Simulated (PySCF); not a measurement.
# A series of derivatives of C[SiH2][SiH2]C(F)(F)F

Parent skeleton `[CH3:1][SiH2:2][SiH2:3][C:4]([F:5])([F:6])[F:7]`; one hydrogen on atom 3 is replaced by X. Hydrogens on one atom are averaged.

PySCF calculation with shieldings: GIAO PBE0/pcSseg-1 and geometry: GFN2-xTB; equivalent nuclei averaged, one computed conformer, non-relativistic, no solvent.

Scale: 13C and 29Si and 1H against TMS; 19F against CFCl3 (reference shieldings calculated alike).

Parent (X = H): C1 -9.6, Si2 -80.9, Si3 -69.9, C4 142.5, F5/F6/F7 -62.6, H(C1) 0.45, H(Si2) 4.10, H(Si3) 4.08 ppm. Effects are Δδ = δ(X) − δ(H), positive for deshielding.

**Question.** Order these by the shift of H(Si3), most shielded first.
A. X = iPr
B. X = OCHO
C. X = CH2SiH3
D. X = nPr
E. X = PH2

**Answer.** A (+0.05 ppm), D (+0.23 ppm), E (+0.43 ppm), C (+0.58 ppm), B (+1.14 ppm).

**Question.** Order these by the shift of C4, most shielded first.
A. X = NH2
B. X = nPr
C. X = OCHO

**Answer.** C (-3.3 ppm), A (-1.3 ppm), B (+0.5 ppm).

Unscaled 19F shifts against computed CFCl3 carry errors that often reach 10 to 50 ppm.

Run times: 8 timed runs behind this (PBE0/pcSseg-1 NMR shielding; inputs of 14 to 23 atoms) needed 45 s to 2.8 min of wall time each (median 1.9 min), on one thread of various Arm Neoverse and Intel Xeon processors. The hosts were shared with other jobs, which can slow a run.
